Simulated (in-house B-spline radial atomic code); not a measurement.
Radial electron density of Ac⁴⁺, [Kr] (4d3/2)4 (4d5/2)5 4f14 5s2 5p6 5d10 6s2 6p6. Computed with an all-electron radial atomic-structure program (B-spline basis): Dirac-Hartree-Fock, average of the jj configuration, Fermi nucleus of rms radius 5.66974 fm.

Columns: r (bohr), 4πr²n(r) (electrons per bohr), bar.

```
0.000348    4.198 #
0.000433    5.827 ##
0.000539     8.04 ##
0.000671    11.02 ###
0.000835    14.99 ####
 0.00104    20.24 #####
 0.00129    26.92 #######
 0.00161    35.68 #########
   0.002    46.34 ############
 0.00249    59.31 ###############
  0.0031    74.28 ###################
 0.00386    90.62 #######################
 0.00481    107.1 ############################
 0.00598    121.5 ###############################
 0.00745    131.8 ##################################
 0.00927    135.7 ###################################
  0.0115    132.8 ##################################
  0.0144    125.3 ################################
  0.0179    119.5 ###############################
  0.0222    122.3 ################################
  0.0277    137.4 ###################################
  0.0345    158.5 #########################################
  0.0429    170.7 ############################################
  0.0534    162.8 ##########################################
  0.0664    143.2 #####################################
  0.0827    137.1 ###################################
   0.103      154 ########################################
   0.128    163.7 ##########################################
   0.159    138.3 ####################################
   0.198    103.8 ###########################
   0.247    103.4 ###########################
   0.307    115.1 ##############################
   0.382    94.43 ########################
   0.476    56.84 ###############
   0.592       39 ##########
   0.737    34.24 #########
   0.918    24.95 ######
    1.14    14.98 ####
    1.42     9.91 ###
    1.77    6.869 ##
     2.2     3.59 #
    2.74    1.167 
    3.41   0.2146 
    4.24  0.02003 
    5.28 0.0007884 
    6.57 1.105e-05
```

On this grid the curve has 4 maxima, near 0.00927, 0.0429, 0.128, 0.307 bohr.

The 6p3/2 radial function P(r) = rR(r), positive near the nucleus, with its small component Q(r) (sign convention: Q ≈ (P' + κP/r)/2c):

| r (bohr) | P | Q |
| --- | --- | --- |
| 0.00104 | 0.001165 | -0.0001951 |
| 0.00161 | 0.002593 | -0.0004353 |
| 0.00249 | 0.005684 | -0.000957 |
| 0.00386 | 0.01223 | -0.00207 |
| 0.00598 | 0.02538 | -0.004335 |
| 0.00927 | 0.04984 | -0.008654 |
| 0.0144 | 0.08959 | -0.01606 |
| 0.0222 | 0.137 | -0.02619 |
| 0.0345 | 0.1574 | -0.0353 |
| 0.0534 | 0.07873 | -0.03289 |
| 0.0827 | -0.1178 | -0.0103 |
| 0.128 | -0.2117 | 0.01743 |
| 0.198 | 0.07767 | 0.01464 |
| 0.307 | 0.3033 | -0.01069 |
| 0.476 | -0.1884 | -0.008486 |
| 0.737 | -0.4249 | 0.008364 |
| 1.14 | 0.3822 | 0.004463 |
| 1.77 | 0.8775 | -0.003977 |
| 2.74 | 0.4467 | -0.002904 |
| 4.24 | 0.0646 | -0.000454 |
| 6.57 | 0.001603 | -1.165e-05 |

Cost: the run behind this took 1.6 s on one thread (processor not recorded).
